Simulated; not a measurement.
The same hydrolysis along the group Sc, Y.

Isolated molecules relaxed with PBE0-D4/def2-TZVP; ΔE leaves out vibrations. CBS: MP2 limit from def2 TZ/QZ plus the TZ coupled-cluster correction, frozen cores. This one scheme is used for every species. Functionals use def2-TZVPP. def2 core potentials past Kr. For Sc, Y outer-core shells are correlated without core-valence functions, which leaves a few kJ/mol of doubt a bond. Scalar relativity is left out up to krypton. Each species was taken in one conformer, which may not be the lowest.

```tsv
reaction	CCSD(T)/CBS(def2) (kcal/mol)
`[CH3][Sc]([F])[F]` + H₂O → `[OH][Sc]([F])[F]` + CH₄	?
`[CH3][Y]([F])[F]` + H₂O → `[OH][Y]([F])[F]` + CH₄	-48.5
```

**Question.** Fill in the missing values. (Estimate.)

**Answer.** The program gave: `[CH3][Sc]([F])[F]` + H₂O → `[OH][Sc]([F])[F]` + CH₄: -46.6 kcal/mol.

Largest T1 diagnostic: 0.017, for `[OH][Sc]([F])[F]`.

Wall times of runs on species here: PBE0-D4/def2-TZVP vibrational analysis (6 runs), 0.8 s to 2.2 min each. They ran on 2 to 4 threads of Arm Neoverse V2 (where recorded). Some shared hosts; development build.
